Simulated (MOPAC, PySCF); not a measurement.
C$_{9}$H$_{9}$NSSi, SMILES `[SiH3]c1cc(S)cc2cccnc12` (C–C–S–H torsion 0°), neutral singlet in the gas phase. 

Cartesian coordinates (Å):
SMILES: [SiH3]c1cc(S)cc2cccnc12
```xyz
21

Si    -2.1881    -1.8170     0.7440
C     -1.1738    -0.3248     0.1699
C     -1.7346     0.8822    -0.2294
C     -0.9201     1.9790    -0.6548
S     -1.6248     3.5244    -1.1670
C      0.4685     1.8447    -0.6729
C      1.0789     0.6258    -0.2717
C      2.4881     0.4143    -0.2635
C      2.9877    -0.8121     0.1455
C      2.0767    -1.8293     0.5471
N      0.7609    -1.6720     0.5537
C      0.2501    -0.4721     0.1546
H     -3.6371    -1.4011     0.6661
H     -1.9939    -3.0072    -0.1504
H     -1.8841    -2.1904     2.1661
H     -2.8300     1.0038    -0.2207
H     -2.9236     3.1648    -0.9764
H      1.1074     2.6809    -0.9979
H      3.1612     1.2262    -0.5817
H      4.0700    -1.0082     0.1637
H      2.4608    -2.8118     0.8757
```
Charge 0, spin multiplicity 1.

All levels are single points at this geometry (PBE-D3(BJ)/def2-SVP); Pople sets use spherical d functions. Orbital energies aren't observables, and empty levels follow the basis.

```
level                          HOMO (eV)  LUMO (eV)  gap (eV)  dipole (D)  vertical IE, Delta-SCF (eV)
-----------------------------  ---------  ---------  --------  ----------  ---------------------------
PBE-D3(BJ)/def2-TZVP in PySCF      -5.53      -2.75      2.78        1.98                         7.80
B3LYP/6-311+G** in PySCF           -6.26      -2.14      4.12        1.85                            –
B3LYP/6-31G* in PySCF              -6.03      -1.78      4.25        1.86                         7.76
B3LYP/LANL2DZ in PySCF             -6.20      -1.95      4.25        1.72                            –
M06-2X/6-31G* in PySCF             -7.26      -0.94      6.33        1.76                            –
SVWN5/6-31G* in PySCF              -5.47      -2.63      2.84        1.79                            –
HF/3-21G in PySCF                  -8.30       1.63      9.94        2.02                            –
PM3 in MOPAC                       -8.61      -0.84      7.77        0.58                            –
PM7 in MOPAC                       -8.57      -1.03      7.54        1.00                            –
```
